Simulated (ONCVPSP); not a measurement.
**Varying the ONCV potential for americium (Am)**

Base potential:

* Element: Am (Z = 95)
* Generator: ONCVPSP 4.0.1
* Type: optimised norm-conserving Vanderbilt (ONCV)
* Functional: LDA (Perdew-Zunger)
* Relativity: fully relativistic
* Frozen core: [Xe] 4f14 5d10 5f6
* Valence charge: 11
* Reference configuration: 6s2 6p6 6d1 7s0.5 (charge +1.5)
* Partial waves: 6s+7s: rc 2.20 bohr, ncon 4, nbas 7, qcut 4.5 1/bohr, 2 projectors; 6p: rc 2.90 bohr, ncon 4, nbas 7, qcut 4.7 1/bohr, 2 projectors, debl 1.4 Ha; 6d: rc 3.95 bohr, ncon 4, nbas 8, qcut 4.4 1/bohr, 2 projectors, debl 3.3 Ha
* Local potential: polynomial inside 1.95 bohr (lpopt 5, dvloc0 3 Ha)
* Core correction: Teter function, fcfact 1.75, rcfact 1.5

Open shells are filled in proportion to 2j + 1.

In the p channel the program set the typed energies aside and used -1.204, 0.050 Ha (j = l + 1/2; the other j can differ).

Cutoffs, loose and tight: the cutoffs (Ha) at which the residual kinetic energy of the hardest occupied pseudo-wave falls to 1 and 0.1 mHa per electron. They do not see the model core or the augmentation charge, which bear on the density cutoff. Test errors are all-electron minus pseudo excitation energies from the reference, over the configurations 6s2 6p6 6d1 7s2; 6s2 6p6 6d1 7s1; 6s2 6p6 6d1 7s0; 6s2 6p6 6d2 7s1. A dash means not determined; rows that change the core or the reference have their own tests.

```tsv
change	outcome	cutoff, loose	cutoff, tight	bound ghosts	GHOST(+) flags above zero	largest test error (meV)
base	generated, projector energies reset by the program	9.1 Ha	19 Ha	none	none	-18
reference 6s2 6p6 6d1 7s2	generated	8.9 Ha	19 Ha	none	none	-713 over the solved tests; 1 of 4 tests not solved or not reliable
scalar-relativistic	generated, projector energies reset by the program	9.1 Ha	19 Ha	none	none	+18
d: rc 5.78	generated, projector energies reset by the program	9.1 Ha	19 Ha	none	none	+18
p: nproj 3	generated, projector energies reset by the program	9.1 Ha	19 Ha	none	none	-18
s: qcut 2.9	generated, projector energies reset by the program	21 Ha	30 Ha	none	none	-18
```

(1) What comes out with this change to the base: all radii but the core radius scaled by about 0.85 (s 1.86, p 2.46, d 3.36 bohr); local potential polynomial inside 1.66 bohr (lpopt 5, dvloc0 3 Ha)?

Results:

(1) outcome: generated; cutoff, loose: 28 Ha; cutoff, tight: 37 Ha; bound ghosts: none; GHOST(+) flags above zero: s; largest test error (meV): -20.

Timing: 7 timed runs behind this needed 5.5 to 9.2 s of wall time each (median 8.2 s), on one thread (processor not recorded).
